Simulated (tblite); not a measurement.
Compound: C₅H₇NSi.
Bonds: Si1–C2, C2–C3 (aromatic), C3–C4 (aromatic), C4–C5 (aromatic), C5–C6 (aromatic), C6–N7 (aromatic), C2–N7 (aromatic). Hydrogens: H8, H9, H10 on Si1; H11 on C3; H12 on C4; H13 on C5; H14 on C6.

Computed with GFN2-xTB (tblite), gas phase: Langevin dynamics at 400 K from the optimised GFN2-xTB geometry, time step 0.5 fs, friction 0.01 fs⁻¹, 2000 steps. The instantaneous temperature is 2·E(kin)/(3Nk) with all 3N coordinates.

| t (fs) | T (K) | E(pot) above start (eV) | Si1–C2 (Å) | C2–C3 (Å) | C3–C4 (Å) | C4–C5 (Å) | C5–C6 (Å) | Si1–H8 (Å) |
| --- | --- | --- | --- | --- | --- | --- | --- | --- |
| 0 | 310 | 0.000 | 1.892 | 1.392 | 1.385 | 1.386 | 1.388 | 1.462 |
| 50 | 333 | 0.366 | 1.938 | 1.405 | 1.376 | 1.411 | 1.379 | 1.485 |
| 100 | 313 | 0.514 | 1.879 | 1.417 | 1.378 | 1.389 | 1.369 | 1.459 |
| 150 | 414 | 0.416 | 1.921 | 1.423 | 1.388 | 1.406 | 1.358 | 1.428 |
| 200 | 376 | 0.553 | 1.895 | 1.422 | 1.382 | 1.430 | 1.370 | 1.500 |
| 250 | 347 | 0.530 | 1.910 | 1.401 | 1.332 | 1.390 | 1.392 | 1.452 |
| 300 | 322 | 0.349 | 1.966 | 1.366 | 1.401 | 1.377 | 1.415 | 1.421 |
| 350 | 375 | 0.588 | 1.880 | 1.406 | 1.404 | 1.388 | 1.399 | 1.508 |
| 400 | 375 | 0.658 | 2.012 | 1.371 | 1.416 | 1.394 | 1.385 | 1.515 |
| 450 | 525 | 0.771 | 1.853 | 1.444 | 1.345 | 1.396 | 1.446 | 1.438 |
| 500 | 497 | 0.686 | 1.945 | 1.446 | 1.356 | 1.410 | 1.339 | 1.496 |
| 550 | 437 | 0.550 | 1.922 | 1.411 | 1.375 | 1.420 | 1.357 | 1.486 |
| 600 | 458 | 0.725 | 1.920 | 1.396 | 1.352 | 1.358 | 1.422 | 1.458 |
| 650 | 535 | 0.679 | 2.000 | 1.388 | 1.424 | 1.376 | 1.431 | 1.471 |
| 700 | 465 | 0.936 | 1.848 | 1.331 | 1.420 | 1.362 | 1.352 | 1.487 |
| 750 | 532 | 0.893 | 1.963 | 1.492 | 1.381 | 1.394 | 1.415 | 1.413 |
| 800 | 570 | 0.811 | 1.945 | 1.406 | 1.400 | 1.376 | 1.403 | 1.557 |
| 850 | 618 | 0.878 | 1.874 | 1.392 | 1.417 | 1.385 | 1.323 | 1.510 |
| 900 | 474 | 1.117 | 1.917 | 1.452 | 1.400 | 1.400 | 1.457 | 1.416 |
| 950 | 574 | 0.708 | 1.946 | 1.416 | 1.403 | 1.353 | 1.437 | 1.493 |
| 1000 | 302 | 0.778 | 1.917 | 1.341 | 1.389 | 1.418 | 1.345 | 1.445 |

Problem. From 500 fs on, how do temperature and potential energy compare with equipartition?

Solution. The mean temperature of these 11 frames is 496 K against the target 400 K, and the mean potential energy 0.80 eV against 36 × kT/2 = 0.62 eV for 36 classical harmonic modes. For 14 atoms in a canonical ensemble the temperature itself scatters by T·√(2/(3N)) = 87 K; here its standard deviation is 82 K. These frames run hotter than the target by 24 %; at their own mean temperature equipartition would give 0.77 eV. The whole run lasts only 10 friction times of 100 fs, so these averages carry a wide statistical error.

Problem. What are the kinetic and total energies of the listed frame with the highest potential energy?

Solution. The one at 900 fs, 1.117 eV above the start. Its kinetic energy is 3NkT/2 = 0.857 eV at 474 K, so the sum is 1.97 eV; over the listed frames the sum runs from 0.56 to 2.00 eV, since the thermostat adds and removes energy.

Problem. How much do the listed bonds fluctuate from 500 fs on?

Solution. 
```csv
bond,at the start (Å),mean (Å),standard deviation (Å)
Si1–C2,1.892,1.927,0.039
C2–C3,1.392,1.407,0.044
C3–C4,1.385,1.393,0.023
C4–C5,1.386,1.387,0.023
C5–C6,1.388,1.389,0.045
Si1–H8,1.462,1.476,0.040
```

The motion is classical and holds no zero-point motion.

What follows is the cost of the whole dynamics run. Time: 25 s wall; peak memory 0.18 GiB. Hardware: one thread of an Intel Xeon at 2.50 GHz, no GPU, on a shared host.
